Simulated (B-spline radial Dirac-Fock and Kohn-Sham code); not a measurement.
The U atom: differential elastic cross section for electrons at 3 keV

Level of theory: relativistic (Dirac) partial waves in the static field of the Dirac-Fock atom with Furness-McCarthy exchange, without polarisation or absorption potentials; a radial finite-basis atomic code.

```csv
θ (°),dσ/dΩ (a₀²/sr),Sherman function
0,601,0.000
1,513,0.000
2,338,0.000
3,198,0.000
5,70.0,0.000
7,29.6,0.001
10,10.5,0.002
15,3.23,0.004
20,1.44,0.000
25,0.777,-0.014
30,0.469,-0.029
40,0.219,-0.010
50,0.128,0.078
60,0.0773,0.119
70,0.0462,-0.012
80,0.0352,-0.242
90,0.0417,-0.193
100,0.0522,-0.008
110,0.0489,0.157
120,0.0271,0.356
130,0.00649,0.513
140,0.0227,-0.350
150,0.0992,-0.178
160,0.221,-0.090
170,0.336,-0.039
180,0.383,0.000
```

**Question.** What integrated cross sections go with this distribution?

**Answer.** The total elastic cross section is 8.96 a₀², the first transport cross section 0.934 a₀² and the second, weighted with (3/2) sin²θ, 0.988 a₀². The mean deflection is ⟨1 − cos θ⟩ = 0.104, and 4.3 % of the collisions scatter beyond 90°.

On this grid of angles the cross section has minima near 80°, 130°.

Values without a named source are computed, but for edge energies of neutral atoms, which are taken from tables.
